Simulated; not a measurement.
Reaction (redistribution): `CS[SiH](O)S` + `[CH3][Zn][CH2]O` → `CS[SiH](O)O` + `[CH3][Zn][CH2]S`

Program: an electronic-structure code. Geometries: PBE0-D4/def2-TZVP. ΔE: electronic, gas phase. CBS: MP2 limit from def2 TZ/QZ plus the TZ coupled-cluster correction, frozen cores. Scalar relativity is left out up to krypton. One conformer a species, not always the lowest.

```tsv
species	CCSD(T)/def2-TZVPP energy (Eh)
`CS[SiH](O)S`	-1201.40923
`[CH3][Zn][CH2]O`	-1933.04585
`CS[SiH](O)O`	-878.83305
`[CH3][Zn][CH2]S`	-2255.66547
```

Task: Work out ΔE.

Result: ΔE = (-878.83305) + (-2255.66547) − (-1201.40923) − (-1933.04585) = -0.04344 Eh = -114.1 kJ/mol. CCSD(T)/CBS gives -115.3 kJ/mol.

Largest T1 diagnostic among the species: 0.013.

In def2-TZVPP, CCSD(T) changes the Hartree–Fock value by +8.9 kJ/mol (the triples alone add +1.8 kJ/mol) and MP2 changes it by +4.1 kJ/mol. From PBE to PBE0 (25 % exact exchange), in def2-TZVPP and without D4, ΔE moves by −8.0 kJ/mol.

Wall-clock times of runs on species here (10 to 11 atoms): PBE0-D4/def2-TZVPP single point (4 runs), 3 to 4.1 s each; CCSD(T)/def2-TZVPP single point (2 runs), 3.1 to 3.3 min each. They ran on 4 threads of AMD EPYC 7B13 or Arm Neoverse V1. The hosts were shared with other jobs. The program was a development build.
